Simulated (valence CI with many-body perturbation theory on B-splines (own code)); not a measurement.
E1 transitions of Ac LVIII

Level of theory: valence CI with perturbative core correlation (CI+MBPT): four valence electrons over a frozen Dirac-Fock core [Ar] 3d10, radial functions for each j: 11 s, 11 p, 9 d, 7 f, 5 g, 2 h, 1 i, with the one-electron correlation potential Σ1 (screened to all orders), the two-electron term Σ2, the three-electron term Σ3, Breit, model QED; selected single and double excitations, second order for the rest (own B-spline code, finite nucleus).

No measured spectrum was set against this ion. As an estimate, large intervals hold to a few tenths of a per cent, small ones and those within an open d or f shell to about a per cent.

Lines 51 to 100 of 257 in falling wavelength, among levels below 70.709 Ry, chosen from the strongest by gf and those to the six lowest levels. Wavelengths and rates use the calculated energies. Electric multipoles are in the length gauge, E1 and E2 with the static RPA response of the core. Weak lines are less certain than strong ones. Lines between different terms over intervals too small for the method are left out, as are lines whose strength nearly cancels. The highest levels of a list are the least certain.

Levels are named by their leading jj configuration (3d3/2^4 stands for four electrons in 3d with j = 3/2), which in mixed levels can hold well under half, so a name can repeat and another be missing. Letters in brackets count levels of one name in rising energy.

| λ vac (nm) | Upper | Lower | A (s⁻¹) | log gf | Branch % |
| --- | --- | --- | --- | --- | --- |
| 8.021 | (4s 4p1/2 4p3/2 4d5/2) J=3 [c] | (4s^2 4p3/2 4d5/2) J=4 | 4.27e+10 | -0.54 | 1.4 |
| 7.991 | (4s 4p1/2 4p3/2 4d3/2) J=1 [d] | (4s^2 4p3/2 4d3/2) J=2 | 3.07e+10 | -1.05 | 0.4 |
| 7.975 | (4s 4p1/2 4p3/2^2) J=1 [b] | (4s^2 4p3/2^2) J=2 | 3.04e+10 | -1.06 | 0.8 |
| 7.946 | (4p1/2^2 4p3/2^2) J=2 | (4s 4p1/2 4p3/2^2) J=3 | 8.92e+10 | -0.37 | 3.5 |
| 7.920 | (4s 4p1/2 4p3/2 4d5/2) J=4 [c] | (4s^2 4p3/2 4d5/2) J=4 | 2.00e+10 | -0.77 | 0.9 |
| 7.919 | (4s 4p1/2^2 4p3/2) J=1 | (4s^2 4p1/2 4p3/2) J=1 | 1.97e+10 | -1.26 | 1.2 |
| 7.873 | (4s 4p1/2 4p3/2 4d3/2) J=2 [d] | (4s^2 4p3/2 4d3/2) J=3 | 5.10e+10 | -0.62 | 0.7 |
| 7.389 | (4p1/2^2 4p3/2^2) J=2 | (4s 4p1/2 4p3/2^2) J=2 [a] | 2.70e+10 | -0.96 | 1.1 |
| 6.539 | (4s 4p1/2^2 4d3/2) J=1 | (4s 4p1/2^2 4p3/2) J=1 | 4.03e+10 | -1.11 | 38.2 |
| 6.483 | (4s 4p1/2 4p3/2 4d3/2) J=2 [a] | (4s 4p1/2 4p3/2^2) J=3 | 2.98e+10 | -1.03 | 5.5 |
| 6.368 | (4s 4p1/2^2 4d3/2) J=2 | (4s 4p1/2^2 4p3/2) J=1 | 4.99e+09 | -1.82 | 4.7 |
| 6.360 | (4s 4p1/2 4p3/2 4d3/2) J=3 [a] | (4s 4p1/2 4p3/2^2) J=3 | 1.48e+10 | -1.20 | 10.1 |
| 6.335 | (4s 4p1/2 4p3/2 4d3/2) J=2 [b] | (4s 4p1/2 4p3/2^2) J=2 [b] | 3.22e+10 | -1.01 | 1.4 |
| 6.156 | (4s^2 4p1/2 4d3/2) J=2 | (4s^2 4p1/2 4p3/2) J=2 | 3.25e+10 | -1.04 | 93.2 |
| 6.134 | (4s 4p1/2^2 4d5/2) J=3 | (4s^2 4p1/2 4d3/2) J=2 | 6.15e+07 | -3.61 | 0.0 |
| 5.992 | (4s^2 4p1/2 4d3/2) J=2 | (4s^2 4p1/2 4p3/2) J=1 | 2.35e+09 | -2.20 | 6.7 |
| 5.947 | (4s 4p1/2^2 4d3/2) J=1 | (4s 4p1/2^2 4p3/2) J=2 | 1.22e+10 | -1.71 | 11.6 |
| 5.832 | (4s 4p1/2^2 4d5/2) J=2 | (4s^2 4p1/2 4d3/2) J=2 | 1.91e+09 | -2.31 | 0.3 |
| 5.805 | (4s 4p1/2^2 4d3/2) J=2 | (4s 4p1/2^2 4p3/2) J=2 | 4.79e+10 | -0.92 | 45.4 |
| 5.481 | (4s^2 4p1/2 4d3/2) J=1 | (4s^2 4p1/2 4p3/2) J=2 | 1.28e+07 | -4.76 | 0.0 |
| 5.397 | (4s 4p1/2^2 4f5/2) J=3 | (4s 4p1/2^2 4d5/2) J=3 | 2.25e+10 | -1.16 | 4.2 |
| 5.350 | (4s^2 4p1/2 4d3/2) J=1 | (4s^2 4p1/2 4p3/2) J=1 | 2.52e+10 | -1.49 | 0.4 |
| 5.157 | (4s 4p1/2^2 4f7/2) J=3 | (4s 4p1/2^2 4d5/2) J=2 | 2.98e+11 | -0.08 | 74.7 |
| 5.096 | (4s^2 4p1/2 4f7/2) J=3 | (4s^2 4p1/2 4d5/2) J=3 | 2.99e+10 | -1.09 | 7.5 |
| 5.089 | (4s^2 4p1/2 4f7/2) J=4 | (4s^2 4p1/2 4d5/2) J=3 | 2.96e+11 | 0.02 | 99.9 |
| 5.070 | (4s^2 4p1/2 4f7/2) J=3 | (4s^2 4p1/2 4d5/2) J=2 | 3.58e+11 | -0.02 | 90.4 |
| 5.031 | (4s 4p1/2^2 4f7/2) J=4 | (4s 4p1/2^2 4d5/2) J=3 | 2.86e+11 | -0.01 | 80.5 |
| 4.981 | (4s 4p1/2 4p3/2 4d5/2) J=1 [a] | (4s 4p1/2 4p3/2^2) J=1 [b] | 9.65e+10 | -0.97 | 9.1 |
| 4.941 | (4s 4p1/2^2 4f7/2) J=3 | (4s 4p1/2^2 4d5/2) J=3 | 2.84e+10 | -1.14 | 7.1 |
| 4.883 | (4s 4p1/2 4p3/2 4d5/2) J=2 [b] | (4s 4p1/2 4p3/2^2) J=2 [b] | 1.84e+11 | -0.48 | 16.5 |
| 4.847 | (4s 4p1/2 4p3/2 4d5/2) J=2 [b] | (4s 4p1/2 4p3/2^2) J=1 [a] | 6.04e+10 | -0.97 | 5.4 |
| 4.751 | (4s 4p1/2 4p3/2 4d5/2) J=1 [b] | (4s 4p1/2 4p3/2^2) J=1 [b] | 1.22e+11 | -0.91 | 7.6 |
| 4.719 | (4s 4p1/2 4p3/2 4d5/2) J=1 [a] | (4s 4p1/2 4p3/2^2) J=0 | 1.84e+11 | -0.73 | 17.3 |
| 4.717 | (4s 4p1/2 4p3/2 4d5/2) J=1 [b] | (4s 4p1/2 4p3/2^2) J=2 [b] | 1.04e+11 | -0.98 | 6.5 |
| 4.715 | (4s 4p1/2^2 4d5/2) J=2 | (4s 4p1/2^2 4p3/2) J=1 | 4.69e+11 | -0.11 | 72.9 |
| 4.700 | (4s 4p1/2 4p3/2 4d5/2) J=3 [a] | (4s 4p1/2 4p3/2^2) J=3 | 1.04e+11 | -0.62 | 10.7 |
| 4.672 | (4s^2 4p3/2 4d5/2) J=2 | (4s^2 4p3/2^2) J=2 | 4.22e+11 | -0.16 | 98.1 |
| 4.631 | (4s^2 4p1/2 4d5/2) J=2 | (4s^2 4p1/2 4p3/2) J=2 | 9.26e+10 | -0.83 | 12.2 |
| 4.621 | (4s 4p1/2 4p3/2 4d5/2) J=2 [a] | (4s 4p1/2 4p3/2^2) J=2 [a] | 4.28e+11 | -0.16 | 48.0 |
| 4.614 | (4s 4p1/2 4p3/2 4d5/2) J=1 [c] | (4s 4p1/2 4p3/2^2) J=1 [b] | 9.94e+10 | -1.02 | 5.2 |
| 4.610 | (4s^2 4p1/2 4d5/2) J=3 | (4s^2 4p1/2 4p3/2) J=2 | 5.62e+11 | 0.10 | 100.0 |
| 4.601 | (4s 4p1/2 4p3/2 4d5/2) J=0 | (4s 4p1/2 4p3/2^2) J=1 [b] | 6.88e+11 | -0.66 | 43.8 |
| 4.600 | (4s 4p1/2 4p3/2 4d5/2) J=3 [b] | (4s 4p1/2 4p3/2^2) J=3 | 3.59e+11 | -0.10 | 27.4 |
| 4.587 | (4s 4p1/2 4p3/2 4d5/2) J=2 [c] | (4s 4p1/2 4p3/2^2) J=1 [b] | 1.04e+11 | -0.79 | 3.8 |
| 4.569 | (4s 4p1/2^2 4d5/2) J=3 | (4s 4p1/2^2 4p3/2) J=2 | 5.53e+11 | 0.08 | 91.0 |
| 4.555 | (4s 4p1/2 4p3/2 4d5/2) J=2 [c] | (4s 4p1/2 4p3/2^2) J=2 [b] | 1.38e+11 | -0.67 | 5.1 |
| 4.551 | (4s 4p1/2 4p3/2 4d5/2) J=1 [c] | (4s 4p1/2 4p3/2^2) J=1 [a] | 6.80e+11 | -0.20 | 35.6 |
| 4.548 | (4s 4p1/2 4p3/2 4d5/2) J=4 [b] | (4s 4p1/2 4p3/2^2) J=3 | 4.09e+11 | 0.06 | 54.1 |
| 4.544 | (4s^2 4p1/2 4f5/2) J=2 | (4s^2 4p1/2 4d3/2) J=1 | 2.96e+11 | -0.34 | 63.5 |
| 4.538 | (4s^2 4p1/2 4d5/2) J=2 | (4s^2 4p1/2 4p3/2) J=1 | 6.68e+11 | 0.01 | 87.8 |

The run behind this took 3.9 min of wall time on one thread of Arm Neoverse V1. The host was shared with other jobs.
